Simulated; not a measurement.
Results of a calculation; reference values are marked as such.
Np V, configuration [Rn] 5f3. Code: a radial shooting solver on a logarithmic mesh with Libxc functionals. Model: scalar-relativistic Kohn-Sham, TASK exchange with Perdew-Wang LDA correlation, spin-polarised, spherical densities, finite nucleus; open shells are filled with parallel spins first (spin-orbit coupling, left out, can overturn this in heavy ions); meta-GGA in the generalised Kohn-Sham scheme; Fermi nuclear charge, rms radius 5.7436 fm.

Unscreened Slater integrals over Kohn-Sham orbitals (eV). They are taken over the spin-up orbitals.

integral,value
"F0(5f,5f)",19.724
"F2(5f,5f)",9.9178
"F4(5f,5f)",6.4929
"F6(5f,5f)",4.7697
"F0(5f,6p)",16.278
"F2(5f,6p)",7.4765
"G2(5f,6p)",4.9929
"G4(5f,6p)",3.7256
"F0(5f,6s)",18.197
"G3(5f,6s)",5.8910
"F0(5f,5d)",22.902
"F2(5f,5d)",10.896
"F4(5f,5d)",7.0131
"G1(5f,5d)",12.939
"G3(5f,5d)",7.9846
"G5(5f,5d)",5.6943
"F0(6p,6p)",14.619
"F2(6p,6p)",8.0413
"F0(6p,6s)",15.724
"G1(6p,6s)",9.9783
"F0(6p,5d)",17.679
"F2(6p,5d)",6.1134
"G1(6p,5d)",1.8543
"G3(6p,5d)",1.7803
"F0(6s,6s)",17.285
"F0(6s,5d)",20.292
"G2(6s,5d)",3.5453
"F0(5d,5d)",28.387
"F2(5d,5d)",15.021
"F4(5d,5d)",10.229

Derived for the open shells (J is the average intra-shell exchange parameter used in DFT+U). 5f: F4/F2 = 0.655, F6/F2 = 0.481, J = (286 F2 + 195 F4 + 250 F6)/6435 = 0.8228 eV.

Run time: the run behind this took 0.44 s on one thread (processor not recorded).
